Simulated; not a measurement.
Cost and result for the atomization energy of C$_{2}$H$_{6}$ClFSi, SMILES `C[SiH2]C(F)Cl` (11 atoms, 10 bonds).

Z-matrix (Å, degrees):
```
C
Si 1 1.860
H 1 1.092 2 110.3
H 1 1.091 2 110.7 3 -120.0
H 1 1.092 2 110.6 3 119.8
C 2 1.911 1 109.6 3 58.6
H 2 1.488 1 111.8 3 -59.3
H 2 1.485 1 112.9 3 177.1
Cl 6 1.785 2 109.4 1 60.1
F 6 1.372 2 110.5 1 -59.8
H 6 1.092 2 114.4 1 178.4
```

The species carries charge 0 and has multiplicity 1. Geometry: relaxed with PBE0-D4/def2-TZVP. It is one conformer, not always the lowest. Program: an electronic-structure code. All runs use 4 threads of an Arm Neoverse V2 on a shared host. Times are those of one run each, without the atoms' runs, and a repeat can differ threefold. Electronic energies, without spin–orbit coupling; frozen cores. CCSD(T)/CBS adds CCSD(T) − MP2 in def2-TZVPP to the MP2 limit, and its time is that of the two runs behind it. T1 = 0.011. B3LYP takes the VWN-RPA correlation (the form of Gaussian; ORCA's B3LYP/G).

CCSD(T)/CBS is a level of theory with its own doubt, some kJ/mol a heavy atom from the limit and from the frozen cores, so smaller differences don't rank the functionals.

| level | functions | wall time |
| --- | --- | --- |
| PBE-D4/def2-TZVPP (with forces) | 261 | 2.1 s |
| PBE0-D4/def2-TZVPP | 261 | 2.6 s |
| B3LYP-D4/def2-TZVPP (with forces) | 261 | 4 s |
| r2SCAN-D4/def2-TZVPP (with forces) | 261 | 4.4 s |
| B2PLYP/def2-TZVPP | 261 | 4.6 s |
| ωB97X-V/def2-TZVPP | 261 | 7 s |
| ωB97M-V/def2-TZVPP (with forces) | 261 | 10 s |
| MP2/def2-QZVPP | 491 | 18 s |
| CCSD(T)/def2-TZVPP | 261 | 2.3 min |
| CCSD(T)/CBS(def2) | – | 2.6 min |

Question: What atomization energy does each give, and how far from CCSD(T)/CBS? (Best estimate.)

Answer: The calculation gave: 
| level | atomization (kJ/mol) | difference from CCSD(T)/CBS | per bond |
| --- | --- | --- | --- |
| PBE-D4/def2-TZVPP (with forces) | 3887.2 | 63.5 | 6.4 |
| PBE0-D4/def2-TZVPP | 3827.6 | 3.9 | 0.4 |
| B3LYP-D4/def2-TZVPP (with forces) | 3813.3 | -10.4 | -1.0 |
| r2SCAN-D4/def2-TZVPP (with forces) | 3836.7 | 13.0 | 1.3 |
| B2PLYP/def2-TZVPP | 3771.7 | -52.0 | -5.2 |
| ωB97X-V/def2-TZVPP | 3840.6 | 16.9 | 1.7 |
| ωB97M-V/def2-TZVPP (with forces) | 3837.9 | 14.2 | 1.4 |
| MP2/def2-QZVPP | 3836.1 | 12.4 | 1.2 |
| CCSD(T)/def2-TZVPP | 3724.4 | -99.3 | -9.9 |
| CCSD(T)/CBS(def2) | 3823.7 | 0.0 | 0.0 |

In def2-TZVPP, CCSD(T) changes the Hartree–Fock value by +908.0 kJ/mol (the triples alone add +54.4 kJ/mol) and MP2 changes it by +961.1 kJ/mol; breaking electron pairs costs correlation energy, which Hartree–Fock lacks. From PBE to PBE0 (25 % exact exchange), in def2-TZVPP and without D4, the atomization energy moves by −56.0 kJ/mol: exact exchange takes away binding that semilocal exchange gives to molecules. The D4 term adds +38.4 kJ/mol with B3LYP and +20.2 kJ/mol with PBE0; it sums over pairs of atoms, weighted by their polarisabilities, and B3LYP, whose exchange is more repulsive, gets the larger term.
